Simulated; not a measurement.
A set of 12 reactions (group exchange), with CCSD(T)/CBS values in kJ/mol:

```
                                                                           reaction     ΔE
                       `[F][Ga]([F])[CH2][SeH]` + CH₄ → `C[CH2][Ga]([F])[F]` + H₂Se    6.1
                    `S[SiH](Cl)[SeH]` + `[F][AlH2]` → `[F][AlH][SeH]` + `S[SiH2]Cl`  -60.1
                   `C/C=N/C[SiH3]` + `F[SiH]1CC1` → `F[Si]1([SiH3])CC1` + `C/C=N/C`  -15.0
        `FCC(F)(F)C(F)(F)C(F)(F)F` + `CC(F)F` → `FC(F)CC(F)(F)C(F)(F)F` + `FCC(F)F`  -17.3
                           `N[SiH](Cl)[InH2]` + SiH₄ → `N[SiH]([SiH3])[InH2]` + HCl  115.8
                               `C[SiH2][GaH][Br]` + BH₃ → `[BH2][GaH][SiH2]C` + HBr  154.7
                    `B[Se][GeH3]` + `C1C[SiH2]1` → `[GeH3][CH]1C[SiH2]1` + `B[SeH]`   52.5
                            `O[SiH2][AlH][SnH3]` + CH₄ → `C[SiH2][AlH][SnH3]` + H₂O   80.8
`CC(=O)CC(=O)C(F)(F)F` + `CO/C(O)=C/C=O` → `CO/C(O)=C\C(=O)C(F)(F)F` + `CC(=O)CC=O`   30.5
                                      `B[Se][GeH3]` + `C=C` → `C=C[Se][GeH3]` + BH₃  136.3
                `CC(=O)CC(=O)C(F)(F)F` + `COC=O` → `COC(=O)CC(=O)C(F)(F)F` + `CC=O`    4.8
                                          `CN[SiH](P)S` + CH₄ → `CN[SiH](C)S` + PH₃   30.4
```

Computed with an electronic-structure code on PBE0-D4/def2-TZVP structures; ΔE is electronic, products minus reactants. CCSD(T)/CBS adds triple-zeta CCSD(T) − MP2 to the extrapolated MP2 energy (def2 sets, frozen cores). This one scheme is used for every species. Double bonds are as drawn, so ΔE can hold a change between cis and trans. Functionals use def2-TZVPP. B3LYP here is the variant with VWN-RPA as its local correlation; programs differ in this. Elements past krypton have def2 core potentials. For Br, Ga, Ge, In, Se, Sn outer-core shells are correlated without core-valence functions, which leaves a few kJ/mol of doubt a bond. Scalar relativity is left out up to krypton. Each species was taken in one conformer, which may not be the lowest.

Question: Give the mean, mean absolute and largest difference (level minus CCSD(T)/CBS, kJ/mol) for: PBE-D4, r2SCAN-D4, B3LYP-D4, ωB97X-V, ωB97M-V, B2PLYP, PBE, PBE0, B3LYP, MP2/def2-TZVPP, SCS-MP2/def2-TZVPP, HF/def2-QZVPP, SCS-MP2/def2-QZVPP, HF/CBS(def2). (An estimate is asked.)

Answer: the program gave:
```csv
level,mean,mean absolute,largest
PBE-D4,-2.1,6.6,-14.5
r2SCAN-D4,0.7,3.8,7.0
B3LYP-D4,0.9,3.2,7.5
ωB97X-V,0.1,2.5,-5.1
ωB97M-V,1.3,3.1,8.2
B2PLYP,1.3,3.2,8.9
PBE,-2.4,6.0,-15.4
PBE0,-1.3,3.9,-9.7
B3LYP,0.3,4.0,10.6
MP2/def2-TZVPP,2.2,3.4,10.1
SCS-MP2/def2-TZVPP,1.8,4.3,10.7
HF/def2-QZVPP,3.8,11.8,28.9
SCS-MP2/def2-QZVPP,2.2,4.2,10.7
HF/CBS(def2),3.8,11.8,28.8
```

The largest T1 diagnostic in the set is 0.015, for `COC=O` (customary mark 0.02).

CCSD(T)/CBS is a level of theory with its own doubt, and the functionals carry their triple-zeta basis error, so these figures describe this set and don't rank the functionals.

Wall-clock times of runs on species here (2 to 16 atoms): PBE-D4/def2-TZVPP single point (43 runs), 0.25 to 7.5 s each on 2 to 4 threads, plus one NVIDIA H100 GPU for 5 of the runs; B3LYP-D4/def2-TZVPP single point (43 runs), 0.25 to 8 s each on 2 to 4 threads, plus one NVIDIA H100 GPU for 5 of the runs; B97M-V/def2-TZVPP single point (42 runs), 0.55 to 14 s each on 2 to 4 threads, plus one NVIDIA H100 GPU for 5 of the runs; wB97M-V/def2-TZVPP single point (43 runs), 0.55 to 17 s each on 2 to 4 threads, plus one NVIDIA H100 GPU for 5 of the runs; MP2/def2-QZVPP single point (31 runs), 4.8 to 48 s each on 2 to 4 threads, plus one NVIDIA H100 GPU for 5 of the runs; PBE0-D4/def2-TZVP vibrational analysis (42 runs), 0.8 s to 5 min each on 2 to 4 threads, plus one NVIDIA H100 GPU for 5 of the runs. They ran on various AMD EPYC, Arm Neoverse and Intel Xeon processors (where recorded). Some hosts and some GPUs were shared, and the program was a development build.
